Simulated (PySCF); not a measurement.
From one molecule to another.

First species: C₈H₁₅P.
InChI=1S/C8H15P/c1-2-7-9-8-5-3-4-6-8/h7-8H,2-6H2,1H3

Second species: C₄H₁₄SSi₂.
InChI=1S/C4H14SSi2/c1-4(2,3)7-5-6/h7H2,1-3,6H3

Levels: PBE0/pcSseg-1 for HOMO energy, LUMO energy and HOMO–LUMO gap. Geometries: GFN2-xTB. Each species is one conformer at its optimised geometry, gas phase, non-relativistic unless stated. Electronic properties by PySCF.

Dipoles, sizes and rotational constants follow the conformer. The torsions of the flexible species, by atom-mapped SMILES:
- `[CH3:1][C:2]([CH3:3])([CH3:4])[SiH2:5][S:6][SiH3:7]`: C1–C2–Si5–S6 180°, C2–Si5–S6–Si7 180°

The conformers of `CC/C=P/C1CCCC1` aren't listed.

Values for the first species:

| Property | Result |
| --- | --- |
| HOMO energy | -6.83 eV |
| LUMO energy | -1.23 eV |
| HOMO–LUMO gap | 5.60 eV |

Question: Estimate the same properties for the second species, and the change in each.

Answer: 
```tsv
property	first	second	second less first
HOMO energy	-6.83 eV	-7.19 eV	-0.36 eV
LUMO energy	-1.23 eV	0.03 eV	+1.26 eV
HOMO–LUMO gap	5.60 eV	7.22 eV	+1.62 eV
```

Run times: of two timed runs behind this (PBE0/pcSseg-1 NMR shielding; inputs of 21 to 24 atoms), the shorter took 66 s of wall time and the longer 2.7 min, on one thread of Arm Neoverse N1 (where recorded). Some hosts were shared with other jobs, which can slow a run.
